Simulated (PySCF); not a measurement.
**At⁸⁴⁺ (astatine, charge +84): UHF calculation**

Configuration: 1s1, 2S determinant. Calculation: PySCF 2.14, in an uncontracted even-tempered set (15 s from 290 bohr⁻², ratio 2.2; 7 p from 430 bohr⁻², ratio 2.4; 4 d from 1300 bohr⁻², ratio 2.4; 3 f from 1900 bohr⁻², ratio 2.4; 3 g from 2900 bohr⁻², ratio 2.4); the non-relativistic Hamiltonian (point nucleus).

- Total energy: -3612.498446 hartree
- One-electron energy: -3612.4984 hartree
- Hartree (Coulomb) energy: 26.5625 hartree
- Exchange energy: -26.5625 hartree
- Kinetic energy: 3612.49415 hartree
- ⟨S²⟩: 0.7500
- ⟨L²⟩: 0.000
- Sum of ⟨r⟩: 0.01765 bohr
- Sum of ⟨r²⟩: 0.0004152 bohr²
- Density at the nucleus (Gaussians lack the cusp): 193000 bohr⁻³
- Spin density at the nucleus: 193000 bohr⁻³

```csv
shell,electrons,mean orbital energy (eV),"rms radius, mean of both spins (bohr)"
1s α,1,-98301.1,0.0204
```

A non-relativistic calculation at this Z misses sizeable relativistic shifts.
